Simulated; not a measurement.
A geometry optimisation was started from the structure below. Li3O2, start arrangement: trapezoid, atoms in the order O-Li-O-Li-Li.

```xyz
5

O     -2.0440    -0.7113     0.0000
Li    -1.0220     1.0670     0.0000
O      0.0000    -0.7113     0.0000
Li     1.0220     1.0670     0.0000
Li     2.0440    -0.7113     0.0000
```
Charge 0, spin multiplicity 2.

Method: B3LYP (VWN5)-D3(BJ)/def2-TZVP, unrestricted as run.

After 19 energy evaluations the energy has fallen by 144.5 kcal/mol and the atoms rearrange to a network that is planar, 5 bonds (1 Li with 1 neighbour, 2 Li with 2 neighbours, 1 O with 2 neighbours, 1 O with 3 neighbours). Against the start: No longer counted as bonds: Li2–Li4 (2.04 → 3.20 Å), Li4–Li5 (2.05 → 3.20 Å). Newly counted as bonds: O1–Li5 (4.09 → 1.86 Å). The end point (C2v): minimum.

Final geometry:
```xyz
5

O     -1.5520    -1.4005     0.0058
Li    -1.1474     0.4121    -0.0012
O      0.6003     0.5415    -0.0022
Li     1.8067     1.6307    -0.0061
Li     0.2925    -1.1837     0.0037
```

Another start of this set ends 8.49 kcal/mol lower at this level (three-dimensional, 6 bonds (3 Li with 2 neighbours, 2 O with 3 neighbours); D3h). At the end point <S²> = 0.75. The multiplicity was held at 2; other spin states were not compared, and one may lie lower. Bonds are judged by distance (1.2 times the sum of covalent radii, 1.32 for bridging hydrogen, 1.5 where pieces are held stiffly; atoms across a flat four-ring of two O, N, S or halogen bridges, and doubly bridged s-block atoms, are not joined).
